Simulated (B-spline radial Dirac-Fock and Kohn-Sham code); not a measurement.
Z = 116 (livermorium), transition energy 2220 keV. The computed values come from an atomic code on a B-spline grid: a Dirac-Hartree-Slater potential of the neutral atom with a Latter tail (no hole, which puts coefficients of high multipoles low close above an edge), finite nucleus with surface currents. Subshells that would emit electrons below 1 keV are left out, and so is internal pair formation.

Q: A pure transition shows α(K) = 0.0256, L1/L2 = 1.28 and L1/L3 = 68.5. What is its multipolarity?
A. E4
B. M4
C. M1
D. E2
E. E1
F. E3
G. M3
H. M2

A: A. For comparison, α(K), L1/L2, L1/L3 are E1 0.00218, 5.15, 40.3; E2 0.00782, 2.33, 77.1; E3 0.0161, 1.61, 81.1; M1 0.0235, 3.80, 557; M2 0.0558, 3.71, 320; M3 0.0749, 3.14, 96.1; M4 0.0951, 2.68, 40.7.
